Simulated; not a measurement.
The numbers below are computed, except where a source is named.
Species: the radium ion Ra3+. Configuration: [Hg] 6p5.

Code: a radial shooting solver on a logarithmic mesh with Libxc functionals. Model: scalar-relativistic Kohn-Sham, r2SCAN, spin-unpolarised, spherical densities, finite nucleus; meta-GGA in the generalised Kohn-Sham scheme; Fermi nuclear charge, rms radius 5.7211 fm.

Energy parts (hartree):
| part | energy |
|---|---|
| total | -24964.1273 |
| kinetic | 28832.0430 |
| electron-nucleus | -62683.6648 |
| Hartree | 9323.4988 |
| exchange-correlation | -436.0043 |

Orbitals (lengths in bohr, moments of r in powers of bohr):
orbital,occ.,eigenvalue (hartree),<r^4>
1s,2,-3831.731,2.477e-07
2s,2,-706.2149,0.00003463
2p,6,-595.3489,0.00003028
3s,2,-176.3715,0.001225
3p,6,-145.1033,0.001420
3d,10,-115.9796,0.001095
4s,2,-44.25470,0.02545
4p,6,-33.98351,0.03470
4d,10,-22.93802,0.04475
4f,14,-11.02103,0.05771
5s,2,-9.95088,0.5102
5p,6,-6.88745,0.8460
5d,10,-3.48912,1.956
5f,0,-0.64792,35.41
6s,2,-2.17328,13.40
6p,5,-1.44918,28.30
7s,0,-0.66543,299.8

The highest occupied level is 6p at -39.434 eV. For comparison, the ionisation energy in NIST's Atomic Spectra Database is 41 eV (theoretical). In exact Kohn-Sham theory the highest level is minus the ionisation energy, but local and semilocal functionals leave it too shallow, through self-interaction and a potential that decays too fast; potentials with the right tail come closer.

Beside tabulated values, note that spin-unpolarised runs miss the spin-polarisation part of the exchange energy of open shells, and scalar-relativistic runs lack spin-orbit coupling.

Timing: the run behind this took 0.13 s of wall time on one thread (processor not recorded).
